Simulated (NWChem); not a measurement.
```tsv
	SMILES	formula	geometry optimised at
A	C=CO[SiH3]	C2H6OSi	PBE0/def2-SVP
B	[NH]=[Mo](=[O])([F])[Cl]	MoNHOClF	PBE0/def2-SVP
C	C(N)[SiH2]C	C2H9NSi	PBE0/def2-SVP
D	[O]=[Cr](=[O])([Cl])[Cl]	CrO2Cl2	PBE0/def2-SVP
```

Problem. Rank by dipole moment, lowest first, as NWChem gives it at M05-2X/def2-SVP; def2 core potentials past Kr. Flexible species stand in one conformer each, which need not be the lowest.

Solution. D (0.58 D), A (1.20 D), C (1.79 D), B (2.07 D)
